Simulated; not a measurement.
Someone proposes this structure and relaxes it. SnI4 (intended: SMILES [I][Sn]([I])([I])[I]), bond Sn2-I5 stretched by 0.9 A.

```xyz
5

I     -1.5139    -0.6333    -2.2769
Sn     0.0844     0.0394    -0.1547
I      0.6113     2.7305    -0.2262
I      2.4397    -1.3545    -0.3025
I     -1.6217    -0.7819     2.9604
```
Charge 0, spin multiplicity 1.

### Question
Where does a relaxation with PBE0/def2-TZVP with def2 ECPs, restricted take it?

### Answer
After 7 energy evaluations the energy has fallen by 161.6 kJ/mol and the intended bonds are there. Against the start: Newly counted as bonds: Sn2–I5 (3.65 → 2.67 Å). The end point (Td): minimum.

Final geometry:
```xyz
5

I     -1.5551    -0.6567    -2.0664
Sn    -0.0003    -0.0001     0.0004
I      0.5124     2.6177    -0.0696
I      2.2918    -1.3586    -0.1448
I     -1.2490    -0.6021     2.2805
```

Bonds are judged by distance (1.2 times the sum of covalent radii, 1.32 for bridging hydrogen, 1.5 where pieces are held stiffly; atoms across a flat four-ring of two O, N, S or halogen bridges, and doubly bridged s-block atoms, are not joined).

The first relaxation and Hessian took around 15 core-minutes (rough).
